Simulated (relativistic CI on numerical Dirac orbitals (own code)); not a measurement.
**Level scheme of Ts LXXVII**

Computed by Dirac-Coulomb-Breit CI, KLI orbitals optimised for each configuration, model QED, unscaled Slater integrals (own radial code, finite nucleus).

CI space (outside the closed core [Ar] 3d10): 4s2.4p6.4d5, 4s2.4p6.4d4.4f, 4s2.4p5.4d6, 4s.4p6.4d5.4f, 4p6.4d7, 4p5.4d8, 4s2.4p6.4d3.5s2, 4s2.4p6.4d2.4f.5s2, 4s.4p6.4d3.4f.5s2. Double excitations out of closed p, d and f shells are left out; levels of such configurations are missing from the list, as are those of other unlisted configurations, and high levels can miss mixing partners.

The lowest level is 4s2.4p6.4d5 2D_5/2, with 29 % of that term; Hund's rules for 4s2.4p6.4d5 give 6S with J = 5/2, of which the calculation keeps J, while another term leads.

```csv
No.,Configuration,Term,J,E (10³ cm⁻¹),%,Lifetime (s),jj configuration (%)
1,4s2.4p6.4d5,2D,5/2,0.0,29,,4d5/2 (100)
2,4s2.4p6.4d5,6S,5/2,1484.3,27,1.13e-08,4d3/2^3 4d5/2^2 (100)
3,4s2.4p6.4d5,4G,7/2,1553.0,28,2.66e-08,4d3/2^3 4d5/2^2 (100)
4,4s2.4p6.4d5,2H,11/2,1563.1,48,,4d3/2^3 4d5/2^2 (100)
5,4s2.4p6.4d5,4D,3/2,1566.8,36,1.34e-08,4d3/2^3 4d5/2^2 (100)
6,4s2.4p6.4d5,2G,9/2,1600.1,39,8.71e-06,4d3/2^3 4d5/2^2 (100)
7,4s2.4p6.4d5,2D,5/2,1628.0,44,1.02e-06,4d3/2^3 4d5/2^2 (100)
8,4s2.4p6.4d5,2F,7/2,1651.2,39,6.61e-07,4d3/2^3 4d5/2^2 (100)
9,4s2.4p6.4d5,2S,1/2,1664.7,38,2.83e-06,4d3/2^3 4d5/2^2 (99)
10,4s2.4p6.4d5,2D,3/2,1777.7,69,2.84e-07,4d3/2^3 4d5/2^2 (99)
11,4s2.4p6.4d5,6S,5/2,3028.3,41,6.42e-09,4d3/2^2 4d5/2^3 (99)
12,4s2.4p6.4d5,4D,7/2,3088.0,52,1.07e-08,4d3/2^2 4d5/2^3 (100)
13,4s2.4p6.4d5,4G,11/2,3091.4,52,1.61e-08,4d3/2^2 4d5/2^3 (100)
14,4s2.4p6.4d5,4G,9/2,3103.4,66,1.60e-08,4d3/2^2 4d5/2^3 (100)
15,4s2.4p6.4d4.4f,4G°,5/2,3109.7,29,4.25e-11,4d3/2^4 4f5/2 (99)
16,4s2.4p6.4d5,2I,13/2,3125.7,100,8.36e-08,4d3/2^2 4d5/2^3 (100)
17,4s2.4p6.4d5,4D,1/2,3135.6,80,8.56e-09,4d3/2^2 4d5/2^3 (100)
18,4s2.4p6.4d5,4P,3/2,3145.7,54,7.19e-09,4d3/2^2 4d5/2^3 (100)
19,4s2.4p6.4d5,2F,5/2,3150.1,42,1.21e-08,4d3/2^2 4d5/2^3 (100)
20,4s2.4p6.4d5,2H,9/2,3185.2,53,1.18e-08,4d3/2^2 4d5/2^3 (100)
21,4s2.4p6.4d5,2G,7/2,3200.4,61,3.47e-08,4d3/2^2 4d5/2^3 (100)
22,4s2.4p6.4d5,2D,3/2,3211.4,80,2.69e-08,4d3/2^2 4d5/2^3 (99)
23,4s2.4p6.4d5,4F,5/2,3211.4,66,1.02e-08,4d3/2^2 4d5/2^3 (100)
24,4s2.4p6.4d5,4P,1/2,3253.7,52,1.56e-08,4d3/2^2 4d5/2^3 (99)
25,4s2.4p6.4d5,2G,7/2,3255.9,50,2.28e-08,4d3/2^2 4d5/2^3 (100)
26,4s2.4p6.4d5,2G,9/2,3310.8,82,4.22e-08,4d3/2^2 4d5/2^3 (100)
27,4s2.4p6.4d5,2P,3/2,3402.6,74,4.06e-08,4d3/2^2 4d5/2^3 (100)
28,4s2.4p6.4d5,2D,5/2,3434.9,84,2.92e-08,4d3/2^2 4d5/2^3 (100)
29,4s2.4p6.4d4.4f,2F°,7/2,3714.0,19,1.78e-12,4d3/2^4 4f7/2 (94)
30,4s2.4p5.4d6,4G°,11/2,4265.6,44,2.01e-11,4p3/2^3 4d5/2^2 (99)
31,4s2.4p5.4d6,2D°,5/2,4313.3,32,1.75e-11,4p3/2^3 4d5/2^2 (98)
32,4s2.4p5.4d6,4F°,9/2,4339.6,38,1.77e-11,4p3/2^3 4d5/2^2 (98)
33,4s2.4p5.4d6,4D°,7/2,4344.3,32,1.92e-12,4p3/2^3 4d5/2^2 (90)
34,4s2.4p5.4d6,2P°,1/2,4403.0,43,1.75e-11,4p3/2^3 4d5/2^2 (98)
35,4s2.4p5.4d6,2D°,5/2,4457.9,18,1.01e-12,4p3/2^3 4d5/2^2 (60)
36,4s2.4p5.4d6,4D°,7/2,4467.5,29,2.40e-12,4p3/2^3 4d5/2^2 (88)
37,4s2.4p5.4d6,2P°,3/2,4489.6,19,1.01e-12,4p3/2^3 4d5/2^2 (69)
38,4s2.4p5.4d6,2P°,3/2,4545.5,37,1.67e-11,4p3/2^3 4d5/2^2 (98)
39,4s2.4p6.4d4.4f,6H°,5/2,4604.5,23,9.07e-12,4d3/2^3 4d5/2 4f5/2 (96)
40,4s2.4p6.4d4.4f,4G°,7/2,4617.4,26,4.69e-11,4d3/2^3 4d5/2 4f5/2 (99)
41,4s2.4p6.4d4.4f,4F°,3/2,4624.6,39,5.02e-11,4d3/2^3 4d5/2 4f5/2 (99)
42,4s2.4p6.4d4.4f,2I°,11/2,4629.4,30,4.20e-11,4d3/2^3 4d5/2 4f5/2 (99)
43,4s2.4p6.4d5,4P,5/2,4648.5,31,4.81e-09,4d3/2 4d5/2^4 (100)
44,4s2.4p6.4d4.4f,4I°,9/2,4655.1,26,3.74e-11,4d3/2^3 4d5/2 4f5/2 (99)
45,4s2.4p6.4d4.4f,2G°,7/2,4685.6,25,2.73e-11,4d3/2^3 4d5/2 4f5/2 (99)
46,4s2.4p6.4d4.4f,2K°,13/2,4689.0,31,6.50e-10,4d3/2^3 4d5/2 4f5/2 (99)
47,4s2.4p6.4d4.4f,2F°,5/2,4690.2,29,9.15e-11,4d3/2^3 4d5/2 4f5/2 (99)
48,4s2.4p6.4d4.4f,2H°,9/2,4696.0,29,4.85e-11,4d3/2^3 4d5/2 4f5/2 (99)
49,4s2.4p6.4d5,2F,7/2,4711.8,28,6.84e-09,4d3/2 4d5/2^4 (100)
50,4s2.4p6.4d5,2H,11/2,4722.2,51,9.23e-09,4d3/2 4d5/2^4 (100)
51,4s2.4p6.4d4.4f,2D°,3/2,4727.0,25,1.67e-11,4d3/2^3 4d5/2 4f5/2 (99)
52,4s2.4p6.4d5,4D,3/2,4727.6,34,5.51e-09,4d3/2 4d5/2^4 (100)
53,4s2.4p6.4d4.4f,4P°,1/2,4741.2,29,2.33e-10,4d3/2^3 4d5/2 4f5/2 (98)
54,4s2.4p6.4d4.4f,2G°,7/2,4758.5,25,2.53e-11,4d3/2^3 4d5/2 4f5/2 (99)
55,4s2.4p6.4d5,2G,9/2,4762.2,45,9.53e-09,4d3/2 4d5/2^4 (100)
56,4s2.4p6.4d5,2D,5/2,4792.3,52,9.15e-09,4d3/2 4d5/2^4 (100)
57,4s2.4p6.4d4.4f,2H°,9/2,4793.6,26,2.00e-10,4d3/2^3 4d5/2 4f5/2 (98)
58,4s2.4p6.4d5,2G,7/2,4812.7,45,9.43e-09,4d3/2 4d5/2^4 (100)
59,4s2.4p6.4d4.4f,4G°,5/2,4816.5,28,2.48e-11,4d3/2^3 4d5/2 4f5/2 (99)
60,4s2.4p6.4d4.4f,2I°,11/2,4821.2,27,7.21e-10,4d3/2^3 4d5/2 4f5/2 (98)
61,4s2.4p6.4d4.4f,4F°,3/2,4833.1,33,3.21e-10,4d3/2^3 4d5/2 4f5/2 (98)
62,4s2.4p6.4d5,2S,1/2,4842.4,40,9.44e-09,4d3/2 4d5/2^4 (99)
63,4s2.4p6.4d4.4f,4D°,1/2,4846.7,47,2.59e-11,4d3/2^3 4d5/2 4f5/2 (98)
64,4s2.4p6.4d5,2D,3/2,4951.5,72,8.54e-09,4d3/2 4d5/2^4 (100)
65,4s2.4p6.4d4.4f,4F°,9/2,5126.0,24,4.14e-11,4d3/2^3 4d5/2 4f7/2 (99)
66,4s2.4p6.4d4.4f,2F°,7/2,5138.4,22,6.99e-14,4d3/2^3 4d5/2 4f5/2 (77)
67,4s2.4p6.4d4.4f,2D°,5/2,5185.6,19,2.15e-12,4d3/2^3 4d5/2 4f7/2 (95)
68,4s2.4p6.4d4.4f,4D°,7/2,5194.1,23,2.53e-12,4d3/2^3 4d5/2 4f7/2 (96)
69,4s2.4p6.4d4.4f,2K°,15/2,5208.1,32,8.93e-08,4d3/2^3 4d5/2 4f7/2 (99)
70,4s2.4p6.4d4.4f,2D°,3/2,5216.7,18,5.86e-14,4d3/2^3 4d5/2 4f5/2 (68)
```

Energies count from the lowest computed level; ° marks odd parity; lifetimes are radiative, by E1, M1, E2, M2, E3 decay to levels of this space only; some are left blank where a channel outside the calculation adds to the decay or the decay crosses a small, uncertain gap. Filled j subshells are mostly left out of the jj labels.

The mean weight of the leading LS term, summed over parents, in these 70 levels is 41 %, and that of the leading jj configuration (from the same eigenvectors) 97 %, so jj coupling describes them better and the LS labels are nominal.

At this charge energies of transitions that change n are usually good to better than 1 %, and those within a shell (Δn = 0) to a few per cent.

LS names give the leading component of a level, which can be under half, so a name can repeat, a term be missing and a line seem to break the LS rules.

Timing: the calculation behind this took 1.9 s of wall time on one thread of AMD EPYC 7R43 (Zen 3). The host was shared with other jobs, which can slow a run.
